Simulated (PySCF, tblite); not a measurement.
# A complex of gallane and dinitrogen

A gas-phase complex of gallane and dinitrogen; neutral, singlet. The structure comes from a short search (2 tight-binding starts) and was relaxed by PBE0-D3(BJ)/def2-TZVPD; another way of binding may lie lower. No frequency run checks that it is a minimum.

| part | name | SMILES | atoms | charge | multiplicity |
| --- | --- | --- | --- | --- | --- |
| 1 | gallane | [GaH3] | 1–4 | 0 | 1 |
| 2 | dinitrogen | N#N | 5–6 | 0 | 1 |

| atom | part | x (Å) | y (Å) | z (Å) |
| --- | --- | --- | --- | --- |
| Ga1 | 1 | 0.019 | -0.143 | 0.015 |
| H2 | 1 | 0.821 | -1.375 | 0.565 |
| H3 | 1 | 0.537 | 0.625 | -1.252 |
| H4 | 1 | -1.393 | 0.193 | 0.611 |
| N5 | 2 | 1.131 | 1.406 | 1.535 |
| N6 | 2 | 1.621 | 2.102 | 2.213 |

| contact | kind (by geometry) | distance (Å) | angle (°) |
| --- | --- | --- | --- |
| Ga1···N5 | coordination | 2.439 | - |

Interaction energies are complex less parts, with the parts frozen as they stand in it; counterpoise-corrected, in kcal/mol (PySCF).

(1) How strongly do the parts interact, level by level?

(2) What holds them together? Decompose the wB97M-D3(BJ)/def2-TZVPD energy: frozen parts, their antisymmetrised product, then relaxation.

The parts were also relaxed and run alone, at the levels used for the complex: shieldings by PBE0/pcSseg-2.

(3) What does binding change?

Results:

(1) 
```csv
level,interaction,superposition error removed
wB97M-D3(BJ)/def2-TZVPD,-3.63,-0.24
PBE0-D3(BJ)/def2-TZVPD,-4.57,-0.26
```

(2) electrostatic -10.8, Pauli repulsion +15.7, orbital relaxation -7.8, dispersion correction -1.0 kcal/mol, which sum to the value before the counterpoise correction; the Pauli term holds the exchange-correlation of the frozen density too. Of the attraction, 55 % is electrostatic, 40 % is orbital relaxation, 5 % is dispersion correction.

(3) 
| property | alone | in the complex | change |
| --- | --- | --- | --- |
| shielding of Ga1 (ppm) | 1153.7 | 1399.8 | +246.1 |
| shielding of N5 (ppm) | -86.7 | -70.5 | +16.1 |

Shieldings and excitations lack spin-orbit coupling, which matters at and next to atoms heavier than Zn.

The 4 runs behind this took 100 s in all, one thread each of Arm Neoverse N1 on a shared host, launched as `OMP_NUM_THREADS=1 python cluster_run.py task.json out`.
